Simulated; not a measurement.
Values are calculated unless marked as measured or tabulated.
All-electron atom: Te+ in [Kr] 4d10 5s2 5p2 5d1 (not the ground configuration).

Code: a radial shooting solver on a logarithmic mesh with Libxc functionals. Model: scalar-relativistic Kohn-Sham, LDA (Slater exchange, Perdew-Wang correlation), spin-polarised, spherical densities, finite nucleus; open shells are filled with parallel spins first (spin-orbit coupling, left out, can overturn this in heavy ions); Fermi nuclear charge, rms radius 4.7423 fm.

Energy parts (eV):
| part | energy |
|---|---|
| total | -184709.101 |
| kinetic | 193468.180 |
| electron-nucleus | -446356.001 |
| Hartree | 72790.236 |
| exchange-correlation | -4611.515 |

Orbitals (lengths in bohr, moments of r in powers of bohr; <r^-3> diverges for s and p1/2):
1s up: occ. 1; eigenvalue (eV) -31603.58; <r^4> 2.880e-06; <r^2> 0.001050
1s down: occ. 1; eigenvalue (eV) -31603.51; <r^4> 2.880e-06; <r^2> 0.001050
2s up: occ. 1; eigenvalue (eV) -4857.866; <r^4> 0.0004941; <r^2> 0.01697
2s down: occ. 1; eigenvalue (eV) -4857.817; <r^4> 0.0004941; <r^2> 0.01697
2p up: occ. 3; eigenvalue (eV) -4364.923; <r^-3> 5390; <r^4> 0.0003560; <r^2> 0.01341
2p down: occ. 3; eigenvalue (eV) -4364.858; <r^-3> 5390; <r^4> 0.0003560; <r^2> 0.01341
3s up: occ. 1; eigenvalue (eV) -976.0741; <r^4> 0.02155; <r^2> 0.1190
3s down: occ. 1; eigenvalue (eV) -976.0033; <r^4> 0.02155; <r^2> 0.1190
3p up: occ. 3; eigenvalue (eV) -815.7822; <r^-3> 1019; <r^4> 0.02265; <r^2> 0.1192
3p down: occ. 3; eigenvalue (eV) -815.7051; <r^-3> 1019; <r^4> 0.02265; <r^2> 0.1192
3d up: occ. 5; eigenvalue (eV) -572.6062; <r^-3> 140.5; <r^4> 0.02001; <r^2> 0.1045
3d down: occ. 5; eigenvalue (eV) -572.5307; <r^-3> 140.5; <r^4> 0.02000; <r^2> 0.1045
4s up: occ. 1; eigenvalue (eV) -176.2689; <r^4> 0.6475; <r^2> 0.6613
4s down: occ. 1; eigenvalue (eV) -176.1051; <r^4> 0.6460; <r^2> 0.6608
4p up: occ. 3; eigenvalue (eV) -126.4786; <r^-3> 195.9; <r^4> 0.9102; <r^2> 0.7698
4p down: occ. 3; eigenvalue (eV) -126.2972; <r^-3> 196.1; <r^4> 0.9047; <r^2> 0.7683
4d up: occ. 5; eigenvalue (eV) -53.9628; <r^-3> 19.69; <r^4> 2.156; <r^2> 1.110
4d down: occ. 5; eigenvalue (eV) -53.6583; <r^-3> 19.82; <r^4> 2.090; <r^2> 1.098
5s up: occ. 1; eigenvalue (eV) -26.7552; <r^4> 30.38; <r^2> 4.493
5s down: occ. 1; eigenvalue (eV) -25.1906; <r^4> 29.89; <r^2> 4.438
5p up: occ. 2; eigenvalue (eV) -16.5989; <r^-3> 20.60; <r^4> 66.73; <r^2> 6.538
5p down: occ. 0; eigenvalue (eV) -14.8923; <r^-3> 20.93; <r^4> 69.82; <r^2> 6.615
5d up: occ. 1; eigenvalue (eV) -5.5369; <r^-3> 0.9422; <r^4> 562.7; <r^2> 18.31
5d down: occ. 0; eigenvalue (eV) -4.3156; <r^-3> 0.7110; <r^4> 926.9; <r^2> 23.01

The highest occupied level is 5d up at -5.537 eV. The configuration is held as typed, so some empty levels lie below it. Spin moment in Bohr magnetons: 3. The density falls to 0.001 e/bohr^3 at r = 4.62 bohr.

Time and hardware: the calculation behind this needed 0.2 s (wall time) on one thread (processor not recorded).
